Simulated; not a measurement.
Re+, configuration [Xe] 4f14 5d5 6s1 (the NIST ground configuration). Method: scalar-relativistic Kohn-Sham, HCTH/407, spin-polarised, spherical densities, finite nucleus; open shells are filled with parallel spins first (spin-orbit coupling, left out, can overturn this in heavy ions); Fermi nuclear charge, rms radius 5.3698 fm; computed with a radial shooting solver on a logarithmic mesh with Libxc functionals.

Normalised radial functions P(r) = r R(r), r in bohr:

r	5s down	6s up
0.001648	0.0990	0.0343
0.0026	0.1331	0.0462
0.004069	0.1688	0.0585
0.00642	0.1952	0.0677
0.01005	0.1869	0.0648
0.01586	0.1063	0.0368
0.02482	-0.0659	-0.0229
0.03915	-0.2672	-0.0927
0.06128	-0.2623	-0.0907
0.09669	0.1352	0.0475
0.1513	0.4400	0.1518
0.2388	-0.1421	-0.0535
0.3737	-0.6293	-0.2107
0.5896	0.3778	0.1595
0.9229	1.1790	0.3175
1.456	0.6516	-0.2466
2.279	0.1183	-0.6958
3.596	0.0046	-0.4722
5.628	0.0000	-0.1220
8.879	0.0000	-0.0091

5s down: eigenvalue -91.658 eV, 4 radial nodes at r = 0.0214, 0.0856, 0.222, 0.520 bohr, <r> = 1.03 bohr, 90 % of the charge inside 1.47 bohr. 6s up: eigenvalue -13.580 eV, 5 radial nodes at r = 0.0214, 0.0854, 0.221, 0.506, 1.24 bohr, <r> = 2.76 bohr, 90 % of the charge inside 4.01 bohr.

Timing: the calculation behind this took 0.42 s on one thread of Arm Neoverse V1. The host was shared with other jobs, which can slow a run.
